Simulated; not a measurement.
## Calibrating wB97X-V/def2-TZVPP on Si-containing radicals

The atomisation energy (no zero-point term) in kJ/mol of 7 Si-containing radicals: x at wB97X-V/def2-TZVPP, y at CCSD(T)/CBS estimate. Shapes, held fixed at every level: PBE0-D4/def2-TZVP. Flexible molecules stand in one conformer, not always the lowest. Programs: an electronic-structure code.

```
                        molecule  x (kJ/mol)  y (kJ/mol)
                   SiH(CH3)(NH2)        3057        3043
   C2H5OSi (SMILES C=C[SiH2][O])        3311        3296
                   SiH(CH2)(OH)2        3371        3382
                    Si(CH3)2(SH)        3872           ?
  C2H7OSi (SMILES [CH2]C[SiH2]O)        4000        3996
       C2H7OSi (SMILES CC[SiH]O)        4031        4028
CH7O2Si2 (SMILES O[SiH]C[SiH2]O)        4284        4284
```

Problem. Fit y = c + s·x to the known rows and predict y for Si(CH3)2(SH).

Solution. 
1. Means of the 6 rows: x = 3675.67, y = 3671.5.
2. Σ(Δx)² = 1210075, Σ(Δx·Δy) = 1218492, so the slope is 1218492/1210075 = 1.007.
3. Intercept: 3671.5 − (1.007) × 3675.67 = -29.9. The largest residual of the fit is 17.
4. Si(CH3)2(SH): -29.9 + 1.007 × 3872 = 3869 kJ/mol.

CCSD(T)/CBS estimate gives 3856 kJ/mol, so the prediction is off by +13 kJ/mol, within the largest residual. Uncorrected, wB97X-V/def2-TZVPP misses Si(CH3)2(SH) by +16 kJ/mol, and the other rows by 8 on average. The line removes about 20 % of this miss. Left out in turn, the other rows are missed by 8 kJ/mol on average, worse than no correction. Open shells run unrestricted. The CBS estimate extrapolates MP2 from def2-TZVPP and def2-QZVPP and adds CCSD(T) − MP2 in the triple-zeta set, cores frozen.

Time and hardware: 21 timed runs behind this (inputs of 9 to 12 atoms) needed 4.6 s to 16 min of wall time each (median 19 s), on 2 to 4 threads of various AMD EPYC, Arm Neoverse and Intel Xeon processors (where recorded), plus one NVIDIA H100 GPU for 5 of the runs. Some hosts and some GPUs were shared, and the program was a development build.
